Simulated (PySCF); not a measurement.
Run record: geometry optimisation, `C[O][Mo](=[O])(=[O])[O]C` (MoO2(OMe)2).

Computed with PBE0-D3(BJ)/def2-SVP geometry optimisation, gas phase, def2 core potentials past Kr (PySCF 2.14.0). Start geometry: GFN2-xTB. A driver script takes a list of jobs; this job's settings line and coordinates (Å) are shown.

Command:
```bash
OMP_NUM_THREADS=1 python probes_run.py task.json out
```

Input:
```
{"job": {"xc": "PBE0", "basis": "def2-SVP", "d3": "d3bj", "grid": 1, "maxiter": 40, "shake": 0.03, "kind": "geom"}, "charge": 0, "multiplicity": 1}
Mo     0.843970    -0.078970     0.568770
O      0.761010     0.027990     2.197560
O      2.273040    -0.075850    -0.024600
O      0.090020     1.431540    -0.084920
C     -0.349460     2.725690    -0.399530
H     -0.521720     3.312400     0.561050
H     -1.226620     2.769210    -0.974390
H      0.527720     3.231950    -0.942270
O     -0.100200    -1.398170     0.063680
C     -0.476230    -2.747180    -0.176130
H      0.333830    -3.290460    -0.658940
H     -1.333990    -2.777910    -0.837150
H     -0.790750    -3.182350     0.729060
```

Output:
```
step   0  E = -448.28620286  max force = 0.211787
step   1  E = -448.34157470  max force = 0.030812
step   2  E = -448.34518625  max force = 0.012188
step   3  E = -448.34566606  max force = 0.003091
step   4  E = -448.34601142  max force = 0.004370
step   5  E = -448.34680777  max force = 0.011850
step   6  E = -448.34741596  max force = 0.011116
step   7  E = -448.34782584  max force = 0.004395
step   8  E = -448.34790837  max force = 0.000627
step   9  E = -448.34792002  max force = 0.000641
step  10  E = -448.34793257  max force = 0.000470
step  11  E = -448.34794524  max force = 0.000700
step  12  E = -448.34794691  max force = 0.000472
step  13  E = -448.34795003  max force = 0.000442
optimisation converged
```

Energies in Eh; «max force» is the largest Cartesian gradient component in Eh/bohr.

Problem. How much energy does the optimisation release, in kcal/mol?

Solution. E(step 0) − E(last step) = 0.061747 Eh, which is 38.7 kcal/mol.

In short: final energy -448.34795 Eh after 13 steps; dipole 2.52 D.

Problem. Give the final coordinates.

Solution. 0.362 Å rms from the input after alignment:
```
atom  x, y, z in Å
Mo1    0.4910   -0.0105    0.4052
O2     0.5497    0.0549    2.0821
O3     2.0804   -0.0831   -0.1278
O4    -0.3364    1.5023   -0.2629
C5    -0.2623    2.8976   -0.2138
H6    -0.3312    3.2595    0.8257
H7    -1.1014    3.3183   -0.7897
H8     0.6826    3.2548   -0.6566
O9    -0.4329   -1.5090   -0.1541
C10   -0.3398   -2.9002   -0.2489
H11    0.6052   -3.2009   -0.7320
H12   -1.1802   -3.2724   -0.8554
H13   -0.3942   -3.3634    0.7503
```

Time: 2.5 min wall; peak memory 0.54 GiB. Hardware: one thread of an Arm Neoverse V2, shared host with 192 logical CPUs at a one-minute load of 46.
Labels such as C1 count atoms from 1, the log's own numbers from 0.
